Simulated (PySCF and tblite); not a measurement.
Values are calculated unless marked as measured or tabulated.
# Rearrangement: stationary points, barriers and rates

System: C₆H₇FO₂, numbered as in [CH:1]#[C:2][C@@H:3]([CH3:4])[C@@H:5]([F:6])[C:7](=[O:8])[OH:9].

Motion: shift of H on O9 from O9 to O8. Level: BP86/pcSseg-1 + D3(BJ) on B3LYP-D3(BJ)/def2-SVP stationary points, with GFN2-xTB thermal terms. Rates follow Eyring's equation with the number of equivalent paths and no tunnelling. (PySCF 2.14 with density fitting, tblite 0.8.)

```
 point  symmetry  E(GFN2) kcal/mol  E(DFT) kcal/mol  ZPE change kcal/mol  lowest mode cm⁻¹  dipole D
 start        C1               0.0              0.0                 0.00                20      2.34
saddle        C1              34.5             29.2                -3.10             1764i      1.73
   end        C1               0.0              0.2                 0.01                36      0.99
```

| Item | Value |
| --- | --- |
| Electronic barrier | 29.2 kcal/mol |
| Barrier with zero-point energy | 26.1 kcal/mol |
| ΔH‡ (298 K) | 25.9 kcal/mol |
| ΔS‡ (298 K, symmetry apart) | -0.9 cal/(mol K) |
| Paths | 1 equivalent path |
| End point | a different minimum |
| Cost | 11 min on 1 thread of AMD EPYC 9R14, shared host (rough), peak memory 0.77 GiB, launched as `OMP_NUM_THREADS=1 python ens_run.py task.json out` |

```tsv
T/K	ΔG‡ kcal/mol	k s⁻¹	ΔG kcal/mol	k back s⁻¹
500	26.5	28	0.6	48
```

ΔG and ΔG‡ leave out symmetry numbers and mirror images; rates count paths: 1 out, 1 back.

Tunnelling of the moving H, left out here, will speed the real process. In real samples such hydrogens mostly exchange between molecules or through solvent, far faster than by this path.
